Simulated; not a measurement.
Correlation energies of `CC(C)(C)[NH][Sn]([CH3])([CH3])[Cl]` by basis set

```xyz
25

C    -1.137    1.501    0.245
C    -1.107    0.123    0.890
C    -1.214    0.270    2.407
C    -2.279   -0.709    0.370
N     0.175   -0.518    0.592
Sn    1.192   -0.401   -1.141
C     2.590   -2.006   -1.117
C     1.964    1.546   -1.505
Cl   -0.244   -0.814   -2.984
H    -2.050    2.031    0.522
H    -0.283    2.101    0.569
H    -1.125    1.427   -0.847
H    -2.160    0.736    2.692
H    -0.392    0.879    2.788
H    -1.163   -0.710    2.891
H    -3.237   -0.240    0.611
H    -2.214   -0.831   -0.713
H    -2.271   -1.704    0.826
H     0.184   -1.463    0.959
H     2.055   -2.949   -1.007
H     3.286   -1.884   -0.286
H     3.144   -2.021   -2.054
H     2.724    1.495   -2.284
H     2.406    1.941   -0.590
H     1.157    2.200   -1.833
```

Total charge 0; spin multiplicity 1. Correlated methods include outer-core shells of Sn, which these sets cover unevenly. Sn takes the def2 core potential. All single points use the PBE0-D4/def2-TZVP geometry. It is one conformer, not always the lowest. Frozen core, restricted reference.

```json
{"basis": "def2-SVP", "HF (Eh)": "-963.51956", "MP2 corr.": "-1.29356", "CCSD corr.": "-1.40139", "(T)": "?", "CCSD(T) total": "?"}
{"basis": "def2-TZVPP", "HF (Eh)": "-964.01255", "MP2 corr.": "-1.80398", "CCSD corr.": "?", "(T)": "?", "CCSD(T) total": "?"}
{"basis": "def2-QZVPP", "HF (Eh)": "?", "MP2 corr.": "-2.11861", "CCSD corr.": "–", "(T)": "–", "CCSD(T) total": "–"}
```

Problem. Fill in the withheld values. (Best estimate.)

Solution. The program gave: def2-SVP (T): -0.04245; def2-SVP CCSD(T) total: -964.96340; def2-TZVPP CCSD corr.: -1.88234; def2-TZVPP (T): -0.07521; def2-TZVPP CCSD(T) total: -965.97010; def2-QZVPP HF (Eh): -964.04143.

Wall-clock times of runs on this molecule (25 atoms): PBE0-D4/def2-SVP single point, 2.3 s; CCSD(T)/def2-SVP single point, 6.5 s; PBE0-D4/def2-TZVPP single point, 6.5 s; MP2/def2-QZVPP single point, 7.5 s; PBE0-D4/def2-TZVP relaxation, 45 s; CCSD(T)/def2-TZVPP single point, 87 s. They ran on one NVIDIA H100 GPU, with 6 threads (processor not recorded). Some GPUs were shared, so the times are rough. The program was a development build.
